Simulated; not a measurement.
A search over several starts for the lowest SCF solution of CdMe(SeMe) (C₂H₆CdSe) at the given spin, in a small basis.

```yaml
crystal:
  periodic: [false, false, false]
  atoms:
    - {symbol: Cd, position_ang: [0.267922, -0.750105, 0.571088]}
    - {symbol: C, position_ang: [0.181763, -0.442710, 2.672705]}
    - {symbol: H, position_ang: [-0.863105, -0.251525, 2.986092]}
    - {symbol: H, position_ang: [0.809613, 0.424873, 2.955152]}
    - {symbol: H, position_ang: [0.555915, -1.342984, 3.198476]}
    - {symbol: Se, position_ang: [0.380053, -1.141746, -1.884946]}
    - {symbol: C, position_ang: [-0.247412, 0.634559, -2.514230]}
    - {symbol: H, position_ang: [-1.276347, 0.846228, -2.170407]}
    - {symbol: H, position_ang: [-0.244688, 0.581194, -3.619058]}
    - {symbol: H, position_ang: [0.436285, 1.442216, -2.194873]}
basis:
  gaussian: {orbitals: def2-SVP, initial_orbitals: start.molden}
hamiltonian: {xc: pbe0, dispersion: d4}
output: {orbitals: {seedname: orbitals}}
```

The file start.molden holds the orbitals of an earlier run on this structure, at another level or in another basis.

```sh
$ dft run in.yaml --threads 4 --pin off --events-out ev --progress --plain --max-ram 3916MiB
```

Shortened log:

```
Functional definition: PBE0
1243 factors; integrals over basis functions are off by at most 1.3e-3 eV
mean field evaluation 1: about -72065.7951 eV, gradient 7.0e0 eV
mean field evaluation 2: about -72065.8997 eV, gradient 1.2e-1 eV
mean field evaluation 4: about -72066.1051 eV, gradient 1.4e-3 eV
mean field evaluation 8: about -72057.4665 eV, gradient 5.7e1 eV
mean field evaluation 16: about -72066.1050 eV, gradient 2.1e-1 eV
mean field -72066.10507905 eV, -2648.3805134947 hartree, gradient 3.1e-5 eV, S^2 0.000000; 1 other end points of the search recorded, 0 dependent functions left out
reference -72066.10511266 eV, -2648.3805147297 hartree; 36, 36 occupied and 85, 85 virtual orbitals, 1243 factors
Total energy: -72066.27376812 eV, -2648.3867127035 hartree
```

It took 5.5 s on 4 threads of Intel Xeon on a shared host.

In the def2 sets Cd takes a core potential; there is no spin–orbit coupling.
